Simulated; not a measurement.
The numbers below are computed, except where a source is named.
Gd II, 63 electrons, occupied as [Xe] 4f7 5d1 6s1.

Code: a radial shooting solver on a logarithmic mesh with Libxc functionals. Model: non-relativistic Kohn-Sham, PBE, spin-polarised, spherical densities, point nucleus; open shells are filled with parallel spins first (spin-orbit coupling, left out, can overturn this in heavy ions); relativity is left out, which matters for an element this heavy.

Energy parts (eV):
| part | energy |
|---|---|
| total | -294518.90 |
| kinetic | 294431.79 |
| electron-nucleus | -698410.18 |
| Hartree | 115967.37 |
| exchange-correlation | -6507.88 |

Orbitals (lengths in bohr, moments of r in powers of bohr; <r^-3> diverges for s and p1/2):
[
 {"orbital": "1s up", "occ.": "1", "eigenvalue (eV)": "-47084.45", "<r^4>": "1.423e-06", "<1/r>": "63.46", "<r^-3>": "-", "<r>": "0.02370"},
 {"orbital": "1s down", "occ.": "1", "eigenvalue (eV)": "-47084.44", "<r^4>": "1.423e-06", "<1/r>": "63.46", "<r^-3>": "-", "<r>": "0.02370"},
 {"orbital": "2s up", "occ.": "1", "eigenvalue (eV)": "-7503.258", "<r^4>": "0.0002404", "<1/r>": "14.75", "<r^-3>": "-", "<r>": "0.1009"},
 {"orbital": "2s down", "occ.": "1", "eigenvalue (eV)": "-7503.129", "<r^4>": "0.0002403", "<1/r>": "14.75", "<r^-3>": "-", "<r>": "0.1009"},
 {"orbital": "2p up", "occ.": "3", "eigenvalue (eV)": "-7138.797", "<r^4>": "0.0001533", "<1/r>": "14.77", "<r^-3>": "8947", "<r>": "0.08559"},
 {"orbital": "2p down", "occ.": "3", "eigenvalue (eV)": "-7138.716", "<r^4>": "0.0001532", "<1/r>": "14.78", "<r^-3>": "8947", "<r>": "0.08558"},
 {"orbital": "3s up", "occ.": "1", "eigenvalue (eV)": "-1661.394", "<r^4>": "0.008974", "<1/r>": "5.559", "<r^-3>": "-", "<r>": "0.2607"},
 {"orbital": "3s down", "occ.": "1", "eigenvalue (eV)": "-1658.062", "<r^4>": "0.008934", "<1/r>": "5.566", "<r^-3>": "-", "<r>": "0.2604"},
 {"orbital": "3p up", "occ.": "3", "eigenvalue (eV)": "-1499.106", "<r^4>": "0.008220", "<1/r>": "5.499", "<r^-3>": "1819", "<r>": "0.2504"},
 {"orbital": "3p down", "occ.": "3", "eigenvalue (eV)": "-1496.069", "<r^4>": "0.008178", "<1/r>": "5.506", "<r^-3>": "1824", "<r>": "0.2501"},
 {"orbital": "3d up", "occ.": "5", "eigenvalue (eV)": "-1196.623", "<r^4>": "0.005949", "<1/r>": "5.398", "<r^-3>": "311.1", "<r>": "0.2223"},
 {"orbital": "3d down", "occ.": "5", "eigenvalue (eV)": "-1194.423", "<r^4>": "0.005906", "<1/r>": "5.405", "<r^-3>": "312.0", "<r>": "0.2220"},
 {"orbital": "4s up", "occ.": "1", "eigenvalue (eV)": "-335.2442", "<r^4>": "0.2195", "<1/r>": "2.374", "<r^-3>": "-", "<r>": "0.5874"},
 {"orbital": "4s down", "occ.": "1", "eigenvalue (eV)": "-328.9151", "<r^4>": "0.2201", "<1/r>": "2.371", "<r^-3>": "-", "<r>": "0.5877"},
 {"orbital": "4p up", "occ.": "3", "eigenvalue (eV)": "-271.8166", "<r^4>": "0.2514", "<1/r>": "2.280", "<r^-3>": "401.9", "<r>": "0.6012"},
 {"orbital": "4p down", "occ.": "3", "eigenvalue (eV)": "-265.5052", "<r^4>": "0.2526", "<1/r>": "2.278", "<r^-3>": "400.5", "<r>": "0.6016"},
 {"orbital": "4d up", "occ.": "5", "eigenvalue (eV)": "-158.7762", "<r^4>": "0.3554", "<1/r>": "2.076", "<r^-3>": "57.98", "<r>": "0.6359"},
 {"orbital": "4d down", "occ.": "5", "eigenvalue (eV)": "-152.5043", "<r^4>": "0.3606", "<1/r>": "2.071", "<r^-3>": "57.65", "<r>": "0.6372"},
 {"orbital": "4f up", "occ.": "7", "eigenvalue (eV)": "-21.0966", "<r^4>": "1.881", "<1/r>": "1.584", "<r^-3>": "8.770", "<r>": "0.8149"},
 {"orbital": "4f down", "occ.": "0", "eigenvalue (eV)": "-15.3399", "<r^4>": "2.535", "<1/r>": "1.547", "<r^-3>": "8.427", "<r>": "0.8496"},
 {"orbital": "5s up", "occ.": "1", "eigenvalue (eV)": "-50.8268", "<r^4>": "7.499", "<1/r>": "0.9280", "<r^-3>": "-", "<r>": "1.415"},
 {"orbital": "5s down", "occ.": "1", "eigenvalue (eV)": "-47.7520", "<r^4>": "7.974", "<1/r>": "0.9101", "<r^-3>": "-", "<r>": "1.436"},
 {"orbital": "5p up", "occ.": "3", "eigenvalue (eV)": "-33.5090", "<r^4>": "12.67", "<1/r>": "0.8204", "<r^-3>": "55.79", "<r>": "1.588"},
 {"orbital": "5p down", "occ.": "3", "eigenvalue (eV)": "-30.9033", "<r^4>": "13.64", "<1/r>": "0.8020", "<r^-3>": "52.31", "<r>": "1.616"},
 {"orbital": "5d up", "occ.": "1", "eigenvalue (eV)": "-9.6497", "<r^4>": "92.94", "<1/r>": "0.5326", "<r^-3>": "3.586", "<r>": "2.442"},
 {"orbital": "5d down", "occ.": "0", "eigenvalue (eV)": "-7.8964", "<r^4>": "99.66", "<1/r>": "0.5181", "<r^-3>": "3.284", "<r>": "2.494"},
 {"orbital": "6s up", "occ.": "1", "eigenvalue (eV)": "-9.1243", "<r^4>": "391.8", "<1/r>": "0.3290", "<r^-3>": "-", "<r>": "3.808"}
]

The highest occupied level is 6s up at -9.124 eV. The configuration is held as typed, so some empty levels lie below it. The electron density at the nucleus is 1.866e+05 e/bohr^3. Spin moment in Bohr magnetons: 9. The spin density at the nucleus is 8.353 e/bohr^3 (1s 0.028, 2s -0.416, 3s -5.148, 4s 1.305, 5s 3.838, 6s 8.746). For comparison, the ionisation energy in NIST's Atomic Spectra Database is 12.08 eV (semi-empirical). In exact Kohn-Sham theory the highest level is minus the ionisation energy, but local and semilocal functionals leave it too shallow, through self-interaction and a potential that decays too fast; potentials with the right tail come closer.

Cost: the calculation behind this took 0.16 s on one thread (processor not recorded).
